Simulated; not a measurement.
Co(C5H4Br)(CO)2 (C7H4BrCoO2). Charge 0, multiplicity 3. Geometry r2SCAN-D4/def2-SVP; atoms count from 1.

```xyz
15

Co    0.080    0.313   -0.884
C     0.911   -0.563    1.145
Br    2.670   -0.335    1.757
C    -0.169    0.329    1.403
C    -1.320   -0.219    0.762
C    -0.923   -1.379    0.037
C     0.480   -1.581    0.258
H    -0.130    1.212    2.039
H    -2.327    0.198    0.802
H    -1.580   -2.034   -0.537
H     1.094   -2.398   -0.121
C     1.668    1.168   -1.242
O     2.581    1.815   -1.499
C    -1.131    1.370   -1.747
O    -1.905    2.106   -2.174
```

At PBE0-D4/def2-TZVP a singlet of charge 0 lies 0.53 eV below the triplet, each at its own geometry.

(1) Estimate the Mulliken populations from the PBE0/def2-TZVP orbitals of the program.

(2) Where does the spin sit?

(3) And the Mayer bond orders between heavy atoms (over 0.3)?

Results:

(1) 
| atom | charge (e) | spin (α − β) | d electrons |
| --- | --- | --- | --- |
| Co1 | 0.39 | 1.82 | 7.71 |
| C2 | 0.10 | 0.15 | – |
| Br3 | -0.08 | 0.00 | – |
| C4 | -0.21 | -0.04 | – |
| C5 | -0.20 | 0.10 | – |
| C6 | -0.15 | 0.01 | – |
| C7 | -0.24 | 0.00 | – |
| H8 | 0.14 | 0.00 | – |
| H9 | 0.14 | -0.01 | – |
| H10 | 0.14 | 0.00 | – |
| H11 | 0.14 | 0.00 | – |
| C12 | -0.01 | 0.03 | – |
| O13 | -0.05 | -0.03 | – |
| C14 | -0.02 | 0.01 | – |
| O15 | -0.06 | -0.04 | – |
Mulliken values depend strongly on the basis.

(2) Summed by element: Co 1.82, C 0.26, Br 0.00, H -0.01, O -0.08, of 2 unpaired in all. Largest on single atoms: Co1 1.82, C2 0.15, C5 0.10.

(3) Co1–C6 0.31 (2.17 Å); Co1–C12 0.85 (1.84 Å); Co1–C14 0.88 (1.82 Å); C2–Br3 1.05 (1.88 Å); C2–C4 1.21 (1.42 Å); C2–C7 1.24 (1.42 Å); C4–C5 1.24 (1.43 Å); C5–C6 1.27 (1.42 Å); C6–C7 1.23 (1.43 Å); C12–O13 2.32 (1.15 Å); C14–O15 2.31 (1.15 Å).
